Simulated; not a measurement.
CH7NOSi, closed shell: at the start structure of a reaction step.

The input file, in.yaml:

```yaml
crystal:
  periodic: [false, false, false]
  atoms:
    - {symbol: H, position_ang: [-0.823579, -1.664465, -0.258952]}
    - {symbol: Si, position_ang: [0.360875, -1.121442, 0.441608]}
    - {symbol: C, position_ang: [1.439026, 0.122601, -0.568347]}
    - {symbol: H, position_ang: [2.509194, 0.179398, -0.246907]}
    - {symbol: O, position_ang: [1.089028, 0.787075, -1.512261]}
    - {symbol: H, position_ang: [-1.051494, 1.170268, -0.896497]}
    - {symbol: N, position_ang: [-1.361646, 0.955007, 0.045195]}
    - {symbol: H, position_ang: [0.133490, -0.660210, 1.831656]}
    - {symbol: H, position_ang: [1.338119, -2.256220, 0.562230]}
    - {symbol: H, position_ang: [-1.296749, 1.804227, 0.592969]}
    - {symbol: H, position_ang: [-2.336164, 0.683761, 0.009504]}
basis:
  gaussian: {orbitals: def2-TZVPP}
hamiltonian: {xc: {name: BLYP}, dispersion: d4}
```

Launched with

```bash
dft run in.yaml --threads 4 --pin off --events-out ev --progress --plain --max-ram 9574MiB
```

Output of the program:

```
Functional definition: BLYP
  name "BLYP"
  cite "Becke, Phys. Rev. A 38, 3098 (1988) doi:10.1103/PhysRevA.38.3098"
  cite "Lee, Yang & Parr, Phys. Rev. B 37, 785 (1988) doi:10.1103/PhysRevB.37.785"
  parameter beta = 0.0042
  parameter a = 0.04918
  parameter b = 0.132
  parameter c = 0.2533
  parameter d = 0.349
  exchange = b88_x(beta = beta)
  correlation = lyp_c(a = a, b = b, c = c, d = d)
1187 factors; their error is unknown
mean field evaluation 1: about -12552.5574 eV, gradient 8.4e1 eV
mean field evaluation 2: about -12508.3438 eV, gradient 1.6e2 eV
mean field evaluation 4: about -12564.5524 eV, gradient 2.6e1 eV
mean field evaluation 8: about -12565.7531 eV, gradient 9.5e-2 eV
mean field evaluation 16: about -12565.7256 eV, gradient 4.5e-5 eV
mean field -12565.72556510 eV, -461.7818971629 hartree, gradient 4.5e-5 eV, S^2 0.000000; 0 other end points of the search recorded, 0 dependent functions left out
reference -12565.72592513 eV, -461.7819103937 hartree; 21, 21 occupied and 212, 212 virtual orbitals, 1187 factors
Total energy: -12566.14354131 eV, -461.7972575053 hartree
```

The lines “mean field evaluation” count trial sets of orbitals through the whole run, from several starts and some on an approximate energy, so they need not fall steadily or lie above the final value.

Hardware: 4 CPU threads of an Intel Xeon, shared host. Wall time about 3 s.
